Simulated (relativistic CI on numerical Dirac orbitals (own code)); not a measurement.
Radial Dirac CI calculation of Mo⁴⁺.

Command:

```sh
python run_levels.py task.json out
```

Input:

```
atom Mo  Z=42  charge=4  electrons=38
nucleus A=98  rms_radius_fm=4.4091
hamiltonian dirac-coulomb  breit=on  qed=on  c_scale=1
orbitals kli  potential=per-configuration
slater_scale 1
correlation none
mixing on
grid step=0.02 r_max=40.2
scf mixing=0.4 start=green max_iterations=150 tolerance=2e-08 node_fill=0.05
configurations
  [Kr] 4d2
  [Kr] 4d 5s
end
```

Output:

```
SCF 1: [Kr] 4d2
 iter      energy (Ha)   residual   last orbital (Ha)
    1     -4019.764547   2.71e+00     -3.76699
    2     -4040.592416   1.02e+00     -2.46055
    3     -4044.044550   1.17e-01     -1.90962
    4     -4044.076833   6.32e-02     -1.95693
    5     -4044.083323   8.44e-03     -1.93488
    6     -4044.083220   1.65e-03     -1.92911
    7     -4044.083256   6.58e-04     -1.92950
    8     -4044.083281   2.20e-05     -1.92992
    9     -4044.083281   2.07e-06     -1.92990
   10     -4044.083281   4.98e-08     -1.92990
   11     -4044.083281   1.73e-08     -1.92990
SCF 2: [Kr] 4d 5s
 iter      energy (Ha)   residual   last orbital (Ha)
    1     -4020.884989   2.66e+00     -2.15876
    2     -4040.285581   1.02e+00     -1.75229
    3     -4043.657822   1.08e-01     -1.54238
    4     -4043.683832   6.13e-02     -1.54996
    5     -4043.691887   1.05e-02     -1.53524
    6     -4043.691907   2.43e-04     -1.53203
    7     -4043.691916   3.98e-04     -1.53169
    8     -4043.691934   6.31e-05     -1.53178
    9     -4043.691933   5.62e-07     -1.53176
   10     -4043.691933   1.20e-06     -1.53176
   11     -4043.691933   7.42e-09     -1.53176
orbital energies (Ha): 3p3/2 -15.8458  3d3/2 -10.2991  3d5/2 -10.1772  4s -4.3080  4p1/2 -3.3998  4p3/2 -3.3041  4d3/2 -1.9414  4d5/2 -1.9299
configuration averages (Ha): Dirac-Coulomb, Breit, QED
  4d2                          -4044.083281    2.424718    1.621248
  4d 5s                        -4043.691933    2.425534    1.621905
levels: no., configuration, term, J, E (cm-1), weight
   1 4d2                    3F   2                0.0  0.99
   2 4d2                    3F   3             1446.6  1.00
   3 4d2                    3F   4             3141.3  1.00
   4 4d2                    1D   2            12431.3  0.83
   5 4d2                    3P   0            13842.0  1.00
   6 4d2                    3P   1            14402.3  1.00
   7 4d2                    3P   2            15790.6  0.84
   8 4d2                    1G   4            19276.0  1.00
   9 4d2                    1S   0            45535.6  1.00
  10 4d 5s                  3D   1            93263.4  1.00
  11 4d 5s                  3D   2            94020.5  0.98
  12 4d 5s                  3D   3            95584.2  1.00
  13 4d 5s                  1D   2           102095.3  0.97
lowest total energy -4040.083632 Ha
end: converged
```

Against the reference input this run has: grid step 0.02. The reference run ends at -4040.083741 Ha with Breit and QED terms.

With so few configurations and no correlation, terms lie too far apart (by 10 to 50 % or more near neutrality), their order can be wrong, and levels of other configurations are missing.

Run time about 0.076 s of CPU on one thread of Neoverse-V2 (shared host).
